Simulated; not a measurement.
Values are calculated unless marked as measured or tabulated.
Rn3+, 83 electrons, occupied as [Hg] 6p3. Code: a radial shooting solver on a logarithmic mesh with Libxc functionals. Model: scalar-relativistic Kohn-Sham, PBE, spin-polarised, spherical densities, finite nucleus; open shells are filled with parallel spins first (spin-orbit coupling, left out, can overturn this in heavy ions); Fermi nuclear charge, rms radius 5.6915 fm.

Local quantities along the radius. ELF = 1/(1 + alpha^2) is the electron localisation function; alpha = (tau - tau_W)/tau_unif compares the Pauli kinetic energy density with that of the uniform gas (summed over spins). tau is taken from the large components.

| r (bohr) | ELF | alpha |
|---|---|---|
| 0.001752 | 0.999 | 0.02824 |
| 0.002412 | 0.999 | 0.03515 |
| 0.003295 | 0.998 | 0.04672 |
| 0.004502 | 0.995 | 0.06803 |
| 0.0062 | 0.987 | 0.1128 |
| 0.00847 | 0.957 | 0.2124 |
| 0.01157 | 0.828 | 0.4559 |
| 0.01581 | 0.511 | 0.9785 |
| 0.02177 | 0.334 | 1.411 |
| 0.02974 | 0.503 | 0.9942 |
| 0.04063 | 0.726 | 0.6149 |
| 0.05551 | 0.667 | 0.7064 |
| 0.07644 | 0.369 | 1.308 |
| 0.1044 | 0.506 | 0.9871 |
| 0.1427 | 0.710 | 0.6398 |
| 0.1949 | 0.390 | 1.250 |
| 0.2684 | 0.457 | 1.090 |
| 0.3667 | 0.718 | 0.6270 |
| 0.501 | 0.442 | 1.125 |
| 0.6899 | 0.422 | 1.170 |
| 0.9425 | 0.664 | 0.7117 |
| 1.288 | 0.441 | 1.126 |
| 1.759 | 0.493 | 1.015 |
| 2.422 | 0.734 | 0.6024 |
| 3.309 | 0.496 | 1.009 |
| 4.521 | 0.047 | 4.516 |
| 6.177 | 0.000 | 57.52 |

On this mesh the ELF has minima near r = 0.022, 0.089, 0.23, 0.59, 1.5 bohr, which separate the shells, and maxima near 0.048 (0.74), 0.14 (0.71), 0.37 (0.72), 0.94 (0.66), 2.4 (0.73).

Self-consistent cycle (total energy in hartree, residual of the potential): 1: -23519.30414, 2e+01; 2: -23540.39243, 1e+01; 3: -23545.35878, 1e+00; 4: -23545.13828, 7e-01; 5: -23545.17471, 4e-02; 6: -23545.18231, 7e-03; 7: -23545.18239, 8e-04; 8: -23545.18240, 1e-03; 9: -23545.18241, 5e-05; 10: -23545.18241, 3e-05; 11: -23545.18241, 6e-06; 12: -23545.18241, 5e-07; 13: -23545.18241, 4e-08; 14: -23545.18241, 9e-09.

Timing: the run behind this took 0.4 s on one thread of Arm Neoverse N1. The host was shared with other jobs.
